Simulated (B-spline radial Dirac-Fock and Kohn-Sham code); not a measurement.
**How core holes in Br²⁺ decay**

System: the Br²⁺ ion, configuration [Ar] 3d10 4s2 4p3, inside a Watson sphere of charge -2 and radius 2.2 Å (a model of the Madelung potential; inside it an electron's potential energy is raised by 13.1 eV).

Calculated with a B-spline atomic structure program, using one-electron (LDA, Dirac) transition rates at Dirac-Fock energies.

Partial widths are in eV. Coster-Kronig decay leaves a hole in the same principal shell; its rates are the weakest part of the model, often 1.5 to 2.5 times too large and more for N holes. Holes without an open Auger channel, or with an unreliable SCF state, are not listed.

```tsv
hole	radiative	Auger	Coster-Kronig	total	fluorescence yield	lifetime (fs)
1s	1.52	0.917	0	2.43	0.623	0.270
2s	0.0148	0.718	5.45	6.18	0.00239	0.106
2p3/2	0.0213	1.09	0	1.11	0.0193	0.595
3s	0.000135	0.0476	4.42	4.47	3.03e-05	0.147
3p3/2	0.000264	0.0299	1.37	1.40	0.000189	0.471
3d3/2	3.13e-06	0.0520	0	0.0520	6.02e-05	12.7
3d5/2	2.98e-06	0.0541	0	0.0541	5.51e-05	12.2
```
